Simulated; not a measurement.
`C=[CH][SnH2][CH3]` + CH₃SH → `C[S][SnH2][CH3]` + `C=C` at 500 K and 1 bar (ligand exchange at the Sn–C bond).

Isolated molecules relaxed with PBE0-D4/def2-TZVP; ΔE leaves out vibrations. CCSD(T)/CBS is the MP2 limit (def2-TZVPP, def2-QZVPP) plus CCSD(T) − MP2 in def2-TZVPP, frozen cores. This one scheme is used for every species. def2 core potentials past Kr. For Sn outer-core shells are correlated without core-valence functions, which leaves a few kJ/mol of doubt a bond. One conformer a species, not always the lowest.

| species | CCSD(T)/CBS energy (Eh) | H − E (kJ/mol) | S (J/(mol·K)) |
| --- | --- | --- | --- |
| `C=[CH][SnH2][CH3]` | -332.95755 | 288.9 | 426.1 |
| CH₃SH | -438.22835 | 145.1 | 283.7 |
| `C[S][SnH2][CH3]` | -692.73453 | 285.0 | 457.0 |
| `C=C` | -78.48111 | 155.1 | 245.3 |

H − E and S are ideal-gas, rigid-rotor, harmonic terms from PBE0-D4/def2-TZVP, for one conformer and one mirror image of each species. 1 Eh = 2625.50 kJ/mol, R = 8.31446 J/(mol·K).

Problem. By hand: ΔE, ΔH, ΔS and ΔG.

Solution. ΔE = (-692.73453) + (-78.48111) − (-332.95755) − (-438.22835) = -0.02974 Eh = -78.1 kJ/mol. Δ(H − E) = 285.0 + 155.1 − 288.9 − 145.1 = 6.1, so ΔH = -72.0 kJ/mol. ΔS = 457.0 + 245.3 − 426.1 − 283.7 = -7.5 J/(mol·K). ΔG = -72.0 − 500 × (-7.5)/1000 = -68.2 kJ/mol.

Problem. By hand: the equilibrium constant, and the temperature at which ΔG would vanish if ΔH and ΔS stayed fixed.

Solution. log₁₀ K = −ΔG/(RT ln 10) = 7.1. ΔG = 0 at ΔH/ΔS = 9600 K, far beyond where these terms or the molecules hold.

The number of gas molecules stays the same, so ΔS is small and ΔH decides. A doubt of 5 kJ/mol in ΔE shifts log₁₀ K by 0.5 here. Other conformers and mirror images would add mixing entropy, several J/(mol·K) or more a flexible species. Modes under 60 cm⁻¹, often nearly free rotors, make the harmonic entropy too high. These are equilibria of isolated gas molecules and say nothing of rates. Largest T1 diagnostic: 0.012 (customary marks: 0.02 for closed shells, 0.045 for open ones).

Wall times of runs on species here (6 to 12 atoms): PBE0-D4/def2-TZVPP single point (4 runs), 0.35 to 2.2 s each on 2 to 4 threads; CCSD(T)/def2-QZVPP single point (2 runs), 7 to 14 s each on 2 to 4 threads, plus one NVIDIA H100 GPU for one of the runs; MP2/def2-QZVPP single point (2 runs), 16 to 18 s each on 4 threads; PBE0-D4/def2-TZVP vibrational analysis (4 runs), 7.5 s to 2.2 min each on 2 to 4 threads. They ran on various AMD EPYC and Intel Xeon processors (where recorded). Some hosts and some GPUs were shared, so the times are rough. The program was a development build.
